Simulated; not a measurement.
Reactions of C2H6O3Si, SMILES `C=C[Si](O)(O)O`.

Calculated with an electronic-structure code (gas phase, PBE0-D4/def2-TZVP geometries, no zero-point term in ΔE). CBS: MP2 limit from def2 TZ/QZ plus the TZ coupled-cluster correction, frozen cores. This one scheme is used for every species, atoms too. Open shells (•) are unrestricted, without spin–orbit coupling. Spin–orbit coupling would lower the free atoms: a little for C, O, Si. def2 core potentials past Kr. For Ge, Se, Te outer-core shells are correlated without core-valence functions, so the limit isn't a true one: a few kJ/mol of doubt a bond, and 10 to 20 or more in all where bonds break to atoms. Scalar relativity is left out up to krypton. One conformer a species, not always the lowest.

```csv
reaction,HF/CBS(def2) (eV)
`C=C[Si](O)(O)O` + `O[SiH2]S` → `O[SiH2]S[Si](O)(O)O` + `C=C`,-0.55
`C=C[Si](O)(O)O` + `O[SiH2][O][GeH3]` → `O[SiH2]O[Si](O)(O)O` + `C=[CH][GeH3]`,-0.87
`C=C[Si](O)(O)O` + NH₃ → `N[Si](O)(O)O` + `C=C`,-0.80
`C=C[Si](O)(O)O` + `O[Si]1(S)CO1` → `C=C[Si](O)(O)S` + `O[Si]1(O)CO1`,0.08
`C=C[Si](O)(O)O` + `C=CS` → `C=CS[Si](O)(O)O` + `C=C`,-0.45
`C=C[Si](O)(O)O` + `OC[SeH]` → `C=C[Se]CO` + `O[SiH](O)O`,0.47
`C=C[Si](O)(O)O` + `C[SiH2][TeH]` → `C=C[SiH](O)O` + `OC[SiH2][TeH]`,2.55
`C=C[Si](O)(O)O` → 2 C• + 6 H• + 3 O• + Si•,37.60
`C=C[Si](O)(O)O` + `[SiH3]C[SiH2][SeH]` → `C=C[Si](O)(O)[SiH3]` + `OC[SiH2][SeH]`,2.66
`C=C[Si](O)(O)O` + `CCO` → `C=COCC` + `O[SiH](O)O`,0.43
```

(1) Give the CCSD(T)/CBS values in the same order. (An estimate is asked.)

Largest T1 diagnostic: 0.013, for `O[Si]1(S)CO1`.

Results:

(1) The program gave: -0.71, -0.91, -0.66, 0.07, -0.57, 0.38, 2.49, 52.41, 2.61, 0.49 eV.

Wall-clock times of runs on species here (4 to 14 atoms): PBE0-D4/def2-TZVP relaxation (25 runs), 2.4 s to 2.5 min each on 2 to 4 threads, plus one NVIDIA H100 GPU for 5 of the runs; PBE0-D4/def2-TZVP vibrational analysis (18 runs), 7.5 s to 8.1 min each on 2 to 4 threads. They ran on various AMD EPYC, Arm Neoverse and Intel Xeon processors (where recorded). Some hosts and some GPUs were shared, so the times are rough. The program was a development build.
